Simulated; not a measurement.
A set of 12 reactions (substitution), with CCSD(T)/CBS values in kJ/mol:

| reaction | ΔE |
| --- | --- |
| `CCOCCCl` + `C[SeH]` → `C[Se]C` + `COCCCl` | 12.1 |
| `C[SiH](F)[SiH2]N` + `OC[SiH2]O` → `COC[SiH2]O` + `N[SiH2][SiH2]F` | 89.7 |
| `CS[SiH2][SeH]` + `[NH2][GaH2]` → `C[NH][GaH2]` + `S[SiH2][SeH]` | 31.7 |
| `O=C(O)C(F)(F)F` + `C=CCO` → `C=CCOC(F)(F)F` + `O=CO` | -32.0 |
| `CN[SiH](C)S` + `C=CN[SiH2]Cl` → `C=CN(C)[SiH2]Cl` + `C[SiH](N)S` | -20.3 |
| `CO[SiH2][Se]C` + `N[Si](O)(O)O` → `CO[Si](N)(O)O` + `C[Se][SiH2]O` | 7.0 |
| `C#C[SiH]1CS1` + `[SiH3][SeH]` → `C#C[Se][SiH3]` + `C1[SiH2]S1` | 76.9 |
| `CCB(C)O` + `FCSS` → `CSSCF` + `CB(C)O` | -13.1 |
| `C/C=N/CF` + `N=CO` → `O/C=N/CF` + `CC=N` | -0.3 |
| `O=C(O)[SiH2][SeH]` + `CBO` → `CBOC(=O)O` + `[SiH3][SeH]` | 18.0 |
| `C#CC(F)CCl` + `NCS` → `C#CSCN` + `FCCCl` | -19.1 |
| `N/C=N\CC=O` + `NBN` → `NBNC=O` + `C/N=C\N` | -24.7 |

Program: an electronic-structure code. Geometries: PBE0-D4/def2-TZVP. ΔE: electronic, gas phase. CCSD(T)/CBS adds triple-zeta CCSD(T) − MP2 to the extrapolated MP2 energy (def2 sets, frozen cores). This one scheme is used for every species. Double bonds are as drawn, so ΔE can hold a change between cis and trans. Functionals use def2-TZVPP. For Ga, Se outer-core shells are correlated without core-valence functions, which leaves a few kJ/mol of doubt a bond. Scalar relativity is left out up to krypton. Each species was taken in one conformer, which may not be the lowest.

**Question.** Give the mean, mean absolute and largest difference (level minus CCSD(T)/CBS, kJ/mol) for: PBE-D4, r2SCAN-D4, PBE0-D4, ωB97M-V, B2PLYP, HF/def2-TZVPP, SCS-MP2/def2-TZVPP, CCSD(T)/def2-TZVPP, HF/def2-QZVPP, MP2/def2-QZVPP, SCS-MP2/def2-QZVPP, HF/CBS(def2), MP2/CBS(def2), CCSD/CBS(def2). (An estimate is asked.)

**Answer.** The program gave:
| level | mean | mean absolute | largest |
| --- | --- | --- | --- |
| PBE-D4 | -2.7 | 4.4 | -15.1 |
| r2SCAN-D4 | -3.1 | 3.5 | -13.7 |
| PBE0-D4 | -2.5 | 3.1 | -9.3 |
| ωB97M-V | -1.2 | 1.7 | -6.0 |
| B2PLYP | -2.5 | 3.1 | -8.6 |
| HF/def2-TZVPP | -4.8 | 9.3 | -34.4 |
| SCS-MP2/def2-TZVPP | -2.1 | 2.3 | -5.4 |
| CCSD(T)/def2-TZVPP | -1.4 | 2.2 | -5.1 |
| HF/def2-QZVPP | -4.7 | 9.2 | -34.3 |
| MP2/def2-QZVPP | -0.6 | 2.6 | -4.4 |
| SCS-MP2/def2-QZVPP | -1.2 | 1.4 | -3.1 |
| HF/CBS(def2) | -4.6 | 9.2 | -34.3 |
| MP2/CBS(def2) | 0.0 | 3.2 | 5.6 |
| CCSD/CBS(def2) | 0.1 | 1.5 | -3.9 |

The largest T1 diagnostic in the set is 0.016, for `O=CO` (customary mark 0.02).

CCSD(T)/CBS is a level of theory with its own doubt, and the functionals carry their triple-zeta basis error, so these figures describe this set and don't rank the functionals.

Wall times of runs on species here (5 to 15 atoms): PBE-D4/def2-TZVPP single point (47 runs), 0.4 to 14 s each on 2 to 4 threads, plus one NVIDIA H100 GPU for 4 of the runs; B97M-V/def2-TZVPP single point (34 runs), 1 to 46 s each on 2 to 4 threads, plus one NVIDIA H100 GPU for one of the runs; PBE0-D4/def2-TZVP relaxation (47 runs), 2.3 s to 2.8 min each on 2 to 4 threads, plus one NVIDIA H100 GPU for 5 of the runs; CCSD(T)/def2-QZVPP single point (4 runs), 8 s to 9.2 min each on 2 to 4 threads, plus one NVIDIA H100 GPU for one of the runs. They ran on various AMD EPYC, Arm Neoverse and Intel Xeon processors (where recorded). Some hosts and some GPUs were shared, and the program was a development build.
